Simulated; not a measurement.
The numbers below are computed, except where a source is named.
Species: the hafnium ion Hf2.5+. Configuration: [Xe] 4f14 5d(up 1.25, down 0.25) (fractional occupations, a model configuration).

Code: a radial shooting solver on a logarithmic mesh with Libxc functionals. Model: scalar-relativistic Kohn-Sham, PBE, spin-polarised, spherical densities, finite nucleus; Fermi nuclear charge, rms radius 5.347 fm.

Energy parts (eV):
total: -410211.69
kinetic: 449313.67
electron-nucleus: -1010406.28
Hartree: 159236.03
exchange-correlation: -8355.11

Orbitals (lengths in bohr, moments of r in powers of bohr; <r^-3> diverges for s and p1/2):
orbital  occ.  eigenvalue (eV)      <r>  <r^-3>      <r^2>       <r^4>
1s up       1        -65286.48  0.01899       -  0.0004952   6.624e-07
1s down     1        -65286.48  0.01899       -  0.0004952   6.624e-07
2s up       1        -11183.29  0.08038       -   0.007642   0.0001007
2s down     1        -11183.25  0.08038       -   0.007642   0.0001007
2p up       3        -9824.284  0.07172   17780   0.006284  0.00007816
2p down     3        -9824.255  0.07172   17780   0.006284  0.00007816
3s up       1        -2564.337   0.2087       -    0.04977    0.003732
3s down     1        -2564.335   0.2087       -    0.04977    0.003732
3p up       3        -2158.156   0.2085    3922    0.05041    0.003987
3p down     3        -2158.153   0.2085    3922    0.05041    0.003986
3d up       5        -1676.855   0.1890   510.0    0.04187    0.003093
3d down     5        -1676.837   0.1890   510.0    0.04187    0.003093
4s up       1        -533.3560   0.4683       -     0.2476     0.08911
4s down     1        -533.3361   0.4683       -     0.2476     0.08911
4p up       3        -400.0695   0.4976   899.3     0.2818      0.1188
4p down     3        -400.0520   0.4976   899.2     0.2818      0.1187
4d up       5        -227.6652   0.5352   99.16     0.3324      0.1798
4d down     5        -227.6418   0.5351   99.16     0.3323      0.1796
4f up       7         -37.8442   0.6763   15.54     0.5912      0.9307
4f down     7         -37.7428   0.6736   15.59     0.5850      0.9028
5s up       1         -88.1280    1.134       -      1.447       3.103
5s down     1         -87.7052    1.131       -      1.439       3.068
5p up       3         -56.6531    1.333   119.4      2.015       6.265
5p down     3         -56.0519    1.328   120.8      2.001       6.189
5d up    1.25         -22.1063    2.015   5.989      4.737       38.98
5d down  0.25         -21.3109    2.020   6.024      4.767       39.66

The highest occupied level is 5d down at -21.311 eV. Spin moment in Bohr magnetons: 1.

Cost: the calculation behind this took 0.39 s of wall time on one thread (processor not recorded).
